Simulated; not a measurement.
Pu26+, 68 electrons, occupied as [Xe] 4f14.

Method: Dirac Kohn-Sham, PBE, spin-unpolarised, spherical densities, finite nucleus; Fermi nuclear charge, rms radius 5.8948 fm; computed with a radial shooting solver on a logarithmic mesh with Libxc functionals.

Energy parts (Ry):
part                        energy
total                  -58810.6240
kinetic                 72880.8901
electron-nucleus      -149125.6450
Hartree                 18377.2355
exchange-correlation     -943.1046

Orbitals (lengths in bohr, moments of r in powers of bohr):
orbital  occ.  eigenvalue (Ry)      <r>
1s1/2       2        -9007.390  0.01323
2s1/2       2        -1736.714  0.05469
2p1/2       2        -1679.702  0.04412
2p3/2       4        -1366.466  0.05462
3s1/2       2        -477.7497   0.1424
3p1/2       2        -451.3936   0.1335
3p3/2       4        -378.6605   0.1523
3d3/2       4        -336.5884   0.1311
3d5/2       6        -321.9817   0.1366
4s1/2       2        -158.2457   0.3077
4p1/2       2        -146.1810   0.3052
4p3/2       4        -126.7675   0.3412
4d3/2       4        -107.4617   0.3360
4d5/2       6        -103.8774   0.3464
4f5/2       6        -78.50775   0.3303
4f7/2       8        -77.53596   0.3352
5s1/2       2        -69.03926   0.6063
5p1/2       2        -63.97266   0.6203
5p3/2       4        -58.29273   0.6774
5d3/2       0        -50.39088   0.7108
5d5/2       0        -49.36895   0.7263
6s1/2       0        -38.89417    1.035

The highest occupied level is 5p3/2 at -793.11 eV. The electron density at the nucleus is 7.245e+06 e/bohr^3. Summed over all electrons, <r^2> = 8.268 bohr^2, which gives a Langevin (diamagnetic) susceptibility term of -6.55 x 10^-6 cm^3/mol.

Cost: the calculation behind this took 0.16 s of wall time on one thread (processor not recorded).
